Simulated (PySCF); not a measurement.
# Correlation energy of Db⁹⁵⁺ (dubnium, charge +95)

Starting occupation: [Ne]. All numbers are calculated (PySCF 2.14, X2C-1e with screened-nucleus spin-orbit coupling, Gaussian nucleus, in an uncontracted even-tempered set (16 s from 26 bohr⁻², ratio 2.6; 14 p from 33 bohr⁻², ratio 2.6; 6 d from 34 bohr⁻², ratio 2.8; 3 f from 690 bohr⁻², ratio 2.8)). Frozen: 1s2; 8 electrons correlated; the 44 highest virtual spinors left out.

MP2 pair energies summed by pair of shells (mhartree):

```tsv
pair	energy	share (%)
2p1/2-2p3/2	-118.17	31.0
2p3/2-2p3/2	-108.24	28.4
2p3/2-2s1/2	-62.27	16.4
2p1/2-2s1/2	-41.60	10.9
2p1/2-2p1/2	-30.82	8.1
2s1/2-2s1/2	-19.51	5.1
```

Total MP2 correlation energy: -380.60 mhartree.

The virtual space was cut to 52 spinors, which keep -310.93 of the -380.60 mhartree of MP2 correlation.

```
  level  correlation energy (mhartree)
   CCSD                        -311.38
    (T)                          -0.01
CCSD(T)                        -311.39
```

Diagnostics: T1 = 1.0e-05, largest double amplitude 0.001.

Cost of the coupled-cluster step: roughly 26 core-seconds, for 8 occupied and 52 virtual spinors.

Iterations:

```
Init t2, MP2 energy = -0.31093448932543
CCSD nocc = 8, nmo = 60
Init t2, MP2 energy = -0.31093448932543
Init E_corr(GCCSD) = -0.31093448932543
cycle = 1  E_corr(GCCSD) = -0.311368817759591  dE = -0.000434328434  norm(t1,t2) = 6.43616e-05
cycle = 2  E_corr(GCCSD) = -0.311378519770838  dE = -9.70201125e-06  norm(t1,t2) = 8.21408e-07
cycle = 3  E_corr(GCCSD) = -0.31137859764075  dE = -7.78699122e-08  norm(t1,t2) = 1.4675e-08
cycle = 4  E_corr(GCCSD) = -0.311378597661704  dE = -2.09540163e-11  norm(t1,t2) = 6.28622e-11
GCCSD converged
E(GCCSD) = -24971.03600675487  E_corr = -0.311378597661704
```

The coupled-cluster values are those of the cut space; adding the MP2 remainder, -69.67 mhartree, estimates the full space.

At this charge the one-electron X2C treatment keeps the bare 1/r₁₂, with no two-electron picture change or Breit term. The effect here is smaller than on the frozen 1s shell.
